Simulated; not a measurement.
CH₆AlBClGa (`[CH3][Al]([GaH2])[BH]Cl`), one more setting.

```yaml
crystal:
  periodic: [false, false, false]
  atoms:
    - {symbol: C, position_ang: [-1.612947, 0.315655, 1.072649]}
    - {symbol: Al, position_ang: [-0.046321, 0.052745, -0.084803]}
    - {symbol: Ga, position_ang: [2.315221, 0.494369, 0.686675]}
    - {symbol: B, position_ang: [-0.325168, -0.698306, -2.057945]}
    - {symbol: Cl, position_ang: [-0.273594, -2.445785, -2.263545]}
    - {symbol: H, position_ang: [-1.365049, 0.593180, 2.098559]}
    - {symbol: H, position_ang: [-2.217094, -0.597181, 1.101483]}
    - {symbol: H, position_ang: [-2.254443, 1.100658, 0.656809]}
    - {symbol: H, position_ang: [3.223078, -0.607844, 1.368228]}
    - {symbol: H, position_ang: [3.032546, 1.894169, 0.507636]}
    - {symbol: H, position_ang: [-0.476220, -0.101660, -3.085756]}
basis:
  gaussian: {orbitals: def2-TZVPP}
hamiltonian: {xc: {name: B97}}
accuracy: high
```

```sh
$ dft run in.yaml --threads 4 --pin off --events-out ev --progress --plain --max-ram 10444MiB
```

Shortened log:

```
Functional definition: B97
4705 factors; integrals over basis functions are off by at most 6.3e-8 eV
mean field evaluation 1: about -73295.9216 eV, gradient 6.1e1 eV
mean field evaluation 2: about -73283.6850 eV, gradient 8.4e1 eV
mean field evaluation 4: about -73304.3485 eV, gradient 5.0e0 eV
mean field evaluation 8: about -73304.4713 eV, gradient 5.7e-1 eV
mean field evaluation 16: about -73304.4721 eV, gradient 2.1e-4 eV
mean field -73304.47211186 eV, -2693.8896625552 hartree, gradient 4.9e-8 eV, S^2 0.000000; 0 other end points of the search recorded, 0 dependent functions left out
reference -73304.47211488 eV, -2693.8896626659 hartree; 39, 39 occupied and 239, 239 virtual orbitals, 4705 factors
Total energy: -73304.47211488 eV, -2693.8896626659 hartree
```

It took 45 s on 4 threads of an Arm Neoverse V1 on a shared host, with 2.5 GiB of host memory at the peak.
